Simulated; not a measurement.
Neutral copernicium inside a hard spherical wall (all orbitals vanish at R), configuration held at [Rn] 5f14 6d10 7s2 and not refilled when levels cross. All-electron calculation, scalar-relativistic Kohn-Sham, PBE, spin-polarised, spherical densities, finite nucleus; Fermi nuclear charge, rms radius 6.07 fm (estimated from 0.836 A^(1/3) + 0.57 fm). Program: a radial shooting solver on a logarithmic mesh with Libxc functionals. Eigenvalues in eV for spin up, with the zero of energy where the potential of the charges vanishes at infinity; a dash marks a level that is unbound or too diffuse for the functional's potential to be trusted. A positive occupied level is held by the wall or, in an anion where self-interaction has pushed it up, behind a barrier. The pressure on the wall is -dE/dV.

R (bohr) = free: E (hartree) -46909.0737; kinetic (hartree) 62071.089; e(5f) -72.549; e(6p) -61.140; e(7s) -9.266; e(6d) -8.090; e(7p, empty) -; e(7d, empty) -; pressure (GPa) 0
R (bohr) = 12: E (hartree) -46909.0737; kinetic (hartree) 62071.089; e(5f) -72.549; e(6p) -61.140; e(7s) -9.266; e(6d) -8.090; e(7p, empty) -0.803; e(7d, empty) 2.239; pressure (GPa) < 0.0001
R (bohr) = 10: E (hartree) -46909.0737; kinetic (hartree) 62071.090; e(5f) -72.547; e(6p) -61.138; e(7s) -9.264; e(6d) -8.088; e(7p, empty) -0.714; e(7d, empty) 3.096; pressure (GPa) 0.000806
R (bohr) = 6: E (hartree) -46909.0603; kinetic (hartree) 62071.221; e(5f) -72.082; e(6p) -60.689; e(7s) -8.867; e(6d) -7.682; e(7p, empty) 1.089; e(7d, empty) 9.913; pressure (GPa) 1.40
R (bohr) = 5: E (hartree) -46909.0058; kinetic (hartree) 62071.635; e(5f) -70.945; e(6p) -59.609; e(7s) -7.847; e(6d) -6.713; e(7p, empty) 3.608; e(7d, empty) 16.224; pressure (GPa) 10.4
R (bohr) = 3.5: E (hartree) -46908.1842; kinetic (hartree) 62076.244; e(5f) -62.613; e(6p) -52.093; e(7s) 0.914; e(6d) 0.412; e(7p, empty) 19.686; e(7d, empty) 46.143; pressure (GPa) 309
R (bohr) = 2.5: E (hartree) -46902.6450; kinetic (hartree) 62101.661; e(5f) -37.736; e(6p) -30.970; e(7s) 37.855; e(6d) 24.627; e(7p, empty) 77.475; e(7d, empty) 129.14; pressure (GPa) 5260
R (bohr) = 2: E (hartree) -46888.1025; kinetic (hartree) 62162.741; e(5f) -2.714; e(6p) 1.002; e(7s) 110.78; e(6d) 66.468; e(7p, empty) 178.34; e(7d, empty) 255.17; pressure (GPa) 31400

Timing: 8 timed runs behind this needed 0.25 to 0.3 s of wall time each (median 0.27 s), on one thread (processor not recorded).
